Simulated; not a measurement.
Species: Sn23+. Configuration: [Ne] 3s1.75 3p6 3d9 4d0.25 (fractional occupations, a model configuration). Method: Dirac Kohn-Sham, PBEsol, spin-unpolarised, spherical densities, finite nucleus; open shells are shared between the two j in proportion to 2j + 1; Fermi nuclear charge, rms radius 4.6519 fm; computed with a radial shooting solver on a logarithmic mesh with Libxc functionals.

Unscreened Slater integrals over Kohn-Sham orbitals (eV). Large and small components are both included. Empty in this configuration: 4s1/2.

F0(4d5/2,4d5/2): 34.181
F2(4d5/2,4d5/2): 17.445
F4(4d5/2,4d5/2): 11.905
F0(4d5/2,4d3/2): 34.280
F2(4d5/2,4d3/2): 17.489
G2(4d5/2,4d3/2): 17.462
G4(4d5/2,4d3/2): 11.917
F0(4d5/2,3d5/2): 43.960
F2(4d5/2,3d5/2): 12.754
F4(4d5/2,3d5/2): 6.3990
G0(4d5/2,3d5/2): 4.2420
G2(4d5/2,3d5/2): 5.2817
G4(4d5/2,3d5/2): 4.1336
F0(4d5/2,3d3/2): 44.052
F2(4d5/2,3d3/2): 12.694
G2(4d5/2,3d3/2): 5.2534
G4(4d5/2,3d3/2): 4.1012
F0(4d5/2,4s1/2): 34.794
G2(4d5/2,4s1/2): 17.421
F0(4d3/2,4d3/2): 34.381
F2(4d3/2,4d3/2): 17.536
F0(4d3/2,3d5/2): 44.168
F2(4d3/2,3d5/2): 12.837
G2(4d3/2,3d5/2): 5.2463
G4(4d3/2,3d5/2): 4.1160
F0(4d3/2,3d3/2): 44.262
F2(4d3/2,3d3/2): 12.777
G0(4d3/2,3d3/2): 4.2869
G2(4d3/2,3d3/2): 5.3042
F0(4d3/2,4s1/2): 34.899
G2(4d3/2,4s1/2): 17.454
F0(3d5/2,3d5/2): 81.907
F2(3d5/2,3d5/2): 41.430
F4(3d5/2,3d5/2): 26.577
F0(3d5/2,3d3/2): 82.336
F2(3d5/2,3d3/2): 41.580
G2(3d5/2,3d3/2): 41.304
G4(3d5/2,3d3/2): 26.492
F0(3d5/2,4s1/2): 44.653
G2(3d5/2,4s1/2): 4.2344
F0(3d3/2,3d3/2): 82.775
F2(3d3/2,3d3/2): 41.739
F0(3d3/2,4s1/2): 44.733
G2(3d3/2,4s1/2): 4.2068
F0(4s1/2,4s1/2): 35.538

Cost: the run behind this took 0.09 s (wall time) on one thread (processor not recorded).
